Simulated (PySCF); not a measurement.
Partial charges of `C#C[C@@H](C)[C@@H]1SC[Si@@H]1F`

Species: C6H9FSSi.
Structure used (GFN2-xTB), in Å, numbered top down from 1:
```xyz
18
C6H9FSSi angstrom
C     -2.209   -1.241    1.308
C     -1.590   -0.864    0.356
C     -0.842   -0.361   -0.782
C     -1.788    0.255   -1.815
C      0.174    0.667   -0.280
S      1.333    1.234   -1.614
C      2.719    0.456   -0.680
Si     1.611    0.022    0.805
F      1.550   -1.569    1.048
H     -2.754   -1.599    2.130
H     -0.303   -1.198   -1.242
H     -2.476   -0.496   -2.197
H     -2.365    1.059   -1.364
H     -1.210    0.661   -2.644
H     -0.357    1.539    0.104
H      3.126   -0.381   -1.245
H      3.509    1.183   -0.519
H      1.864    0.640    2.089
```

Density: PBE0/pcSseg-1 (PySCF); schemes: Mulliken, IAO, Hirshfeld and ESP-fitted. Geometry: GFN2-xTB, one conformer, isolated molecule.

Tabulate the Mulliken, IAO, Hirshfeld and ESP-fitted charges.

In e:

| atom | environment | Mulliken | IAO | Hirshfeld | ESP-fitted |
| --- | --- | --- | --- | --- | --- |
| C1 | terminal alkyne carbon | -0.400 | -0.253 | -0.119 | -0.389 |
| C2 | alkyne carbon | +0.302 | -0.028 | -0.035 | -0.112 |
| C3 | propargylic carbon | -0.255 | -0.110 | -0.018 | +0.354 |
| C4 | methyl carbon | -0.179 | -0.410 | -0.115 | -0.564 |
| C5 | sp3 carbon bound to sulfur | -0.610 | -0.472 | -0.117 | -0.336 |
| S6 | sulfide sulfur | +0.018 | +0.056 | -0.001 | -0.184 |
| C7 | sp3 carbon bound to sulfur | -0.626 | -0.655 | -0.175 | -0.281 |
| Si8 | fluorine-bound silicon | +1.160 | +1.232 | +0.458 | +0.526 |
| F9 | silicon-bound fluorine | -0.414 | -0.521 | -0.194 | -0.258 |
| H10 | alkyne hydrogen | +0.040 | +0.201 | +0.091 | +0.295 |
| H11 | methine hydrogen | +0.152 | +0.162 | +0.047 | +0.062 |
| H12 | methyl hydrogen | +0.129 | +0.151 | +0.046 | +0.151 |
| H13 | methyl hydrogen | +0.114 | +0.144 | +0.041 | +0.177 |
| H14 | methyl hydrogen | +0.132 | +0.147 | +0.034 | +0.159 |
| H15 | methine hydrogen | +0.174 | +0.157 | +0.034 | +0.168 |
| H16 | methylene hydrogen | +0.184 | +0.168 | +0.043 | +0.145 |
| H17 | methylene hydrogen | +0.174 | +0.165 | +0.040 | +0.131 |
| H18 | Si–H hydrogen | -0.096 | -0.134 | -0.063 | -0.046 |

Mean size of the charges over all atoms: IAO 0.287 e, Mulliken 0.287 e, ESP-fitted 0.241 e, Hirshfeld 0.093 e. Each set sums to the total charge, 0, to within 0.001 e. The Hirshfeld scheme divides the density at each point in proportion to the densities of the neutral, spherically averaged free atoms.

Lowest charge. The schemes don't all agree: Mulliken C7 (-0.626); IAO C7 (-0.655); Hirshfeld F9 (-0.194); ESP-fitted C4 (-0.564).

Highest charge. All schemes agree: Mulliken Si8 (+1.160); IAO Si8 (+1.232); Hirshfeld Si8 (+0.458); ESP-fitted Si8 (+0.526).

How many electrons does the Hirshfeld scheme count on C5?

Z − q = 6 − (-0.117) = 6.117.

How closely do the schemes follow one another over all atoms?

Correlation coefficient and root-mean-square difference: IAO with Hirshfeld 0.98, 0.268 e; Mulliken with IAO 0.95, 0.123 e; Mulliken with Hirshfeld 0.92, 0.272 e; IAO with ESP-fitted 0.80, 0.244 e; Hirshfeld with ESP-fitted 0.80, 0.189 e; Mulliken with ESP-fitted 0.70, 0.282 e.

A run of the PBE0/pcSseg-1 NMR shielding calculation behind this (18 atoms in its input) took 70 s of wall time on one thread of Arm Neoverse N1, with a peak memory of 0.95 GiB. The host was shared with other jobs, which can slow a run.
